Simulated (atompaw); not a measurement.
**Pseudopotential generation for P: PAW (atompaw), LDA (PW92), scalar-relativistic.**

atompaw 4.2.0.5 was run on this input:

```
P 15
LDA-PW scalarrelativistic loggrid 1500 logderivrange -3 5 201
3 3 0 0 0 0
3 1 3
0 0 0
c
c
v
c
v
1
2.05 1.60 2.00 1.35
y
0.25
n
y
3.85
n
custom rrkj gramschmidtortho besselshape
2 1 troulliermartins
1.25
1.25
2.05
2.05
PWSCFOUT
UPFDX 0.0125d0 UPFXMIN -7.d0 UPFZMESH 15.d0
END
```

Command:

```bash
atompaw < P.input > P.log
```

The program printed (summary file):

```
[... start of the log left out ...]
   3  1      3.0000000E+00 -4.1135422E-01

 Total energy
   Total                    :     -681.57707892030896
   Valence                  :      -52.82387543871084

 PAW parameters:
       lmax =            1
         rc =    2.0598215721874849
        irc =         1040
   rc_shape =    1.6095458087946815
    rc_vloc =    2.0112352424009425
    rc_core =    1.3510551530700683
   Vloc: Norm-conserving Troullier-Martins with l= 2;e=   1.0000E+00
   Projector type: RRKJ pseudization + Gram-Schmidt ortho.
   Bessel compensation charge shape zeroed at   1.6095E+00

 Number of basis functions     4
 No.   n  nodes  l      Energy         Cp coeff         Occ
  1    3    2    0   -0.1030197E+01  0.1000000E+01  0.2000000E+01
  2  999    3    0    0.2500000E+00 -0.4052811E-02  0.0000000E+00
  3    3    1    1   -0.4113542E+00  0.1000000E+01  0.3000000E+01
  4  999    2    1    0.3850000E+01 -0.6235441E-02  0.0000000E+00

 Eigenvalues of overlap operator (in the basis of projectors):
    1       -8.62921434E+00
    2        2.07143082E-01
    3        3.96012795E+00
    4        3.16740867E+01

The overlap operator has at least one negative eigenvalue!
It might be not positive definite...
Program is stopping.
This probably means that your projectors are too similar
or that your PAW basis is incomplete.
Advice: try to change your input parameters (f.i. : reference energies).
```

The run stopped because the overlap operator built from these waves and projectors is not positive definite.

The run took about 1.3 s on one core of a shared server CPU.
